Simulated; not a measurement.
Dimethyl selenide + `N[Si](O)(F)Cl` → `CN[Si](O)(F)Cl` + `C[SeH]`  (substitution at a C–Se bond)

Isolated molecules relaxed with PBE0-D4/def2-TZVP; ΔE leaves out vibrations. CBS: MP2 limit from def2 TZ/QZ plus the TZ coupled-cluster correction, frozen cores. DFT in def2-TZVPP. B3LYP here is the variant with VWN-RPA as its local correlation; programs differ in this. For Se outer-core shells are correlated without core-valence functions, which leaves a few kJ/mol of doubt a bond. Scalar relativity is left out up to krypton. Each species was taken in one conformer, which may not be the lowest.

`C[Se]C`:

```xyz
9

C     1.431   -0.168    0.179
Se    0.223    0.962   -0.835
C    -1.429    0.177   -0.188
H     1.266   -0.037    1.248
H     2.445    0.145   -0.069
H     1.299   -1.212   -0.100
H    -1.479   -0.877   -0.456
H    -1.510    0.298    0.892
H    -2.247    0.711   -0.672
```

`N[Si](O)(F)Cl`:

```xyz
8

N    -1.043   -0.149    0.604
Si    0.314    0.337   -0.273
O     1.055   -0.917   -0.985
F     0.014    1.319   -1.479
Cl    1.516    1.355    1.021
H    -1.395    0.415    1.359
H    -1.763   -0.707    0.175
H     1.303   -1.652   -0.422
```

`CN[Si](O)(F)Cl`:

Z-matrix (Å, degrees):
```
C
N 1 1.451
H 1 1.095 2 112.9
H 1 1.093 2 110.8 3 121.9
H 1 1.092 2 109.6 3 -119.8
Si 2 1.687 1 124.0 3 90.8
H 2 1.008 1 114.0 3 -63.4
F 6 1.587 2 105.6 1 -179.5
O 6 1.623 2 112.4 1 57.8
Cl 6 2.037 2 115.4 1 -61.4
H 9 0.959 6 116.3 2 49.2
```

`C[SeH]`:

Cartesian coordinates in Å:
```
C 0.179 -0.261 -0.445
Se 0.117 1.203 0.840
H 0.480 -1.185 0.042
H 0.930 0.019 -1.182
H -0.783 -0.377 -0.939
H -0.923 0.600 1.684
```

```
             level  ΔE (eV)
          B3LYP-D4     0.38
           ωB97X-V     0.38
           ωB97M-V     0.41
             B3LYP     0.40
    MP2/def2-QZVPP     0.49
SCS-MP2/def2-QZVPP     0.45
      HF/CBS(def2)     0.36
     MP2/CBS(def2)     0.50
```

Problem. What does CCSD(T)/CBS give? (Estimate.)

Solution. The calculation gave: +0.44 eV. The listed levels differ from it by -0.06, -0.06, -0.03, -0.04, 0.05, 0.01, -0.08, 0.06 eV.

Largest T1 diagnostic among the species: 0.010.

In def2-TZVPP, CCSD(T) changes the Hartree–Fock value by +0.06 eV (the triples alone add +0.01 eV) and MP2 changes it by +0.12 eV.

CCSD(T)/CBS has its own doubt, a few kJ/mol and more with outer-core shells, so smaller differences from it don't rank the levels.

Wall times of runs on species here (6 to 11 atoms): PBE0-D4/def2-TZVPP single point (4 runs), 1.5 to 3.8 s each; B97M-V/def2-TZVPP single point (3 runs), 6 to 7 s each; wB97X-V/def2-TZVPP single point (4 runs), 4.7 to 8.5 s each; MP2/def2-QZVPP single point (4 runs), 9.5 to 23 s each; PBE0-D4/def2-TZVP relaxation (4 runs), 9.5 to 59 s each; CCSD(T)/def2-TZVPP single point (4 runs), 17 s to 4.9 min each. They ran on 2 to 4 threads of AMD EPYC 7R43 or Arm Neoverse V2 (where recorded). Some hosts were shared with other jobs. The program was a development build.
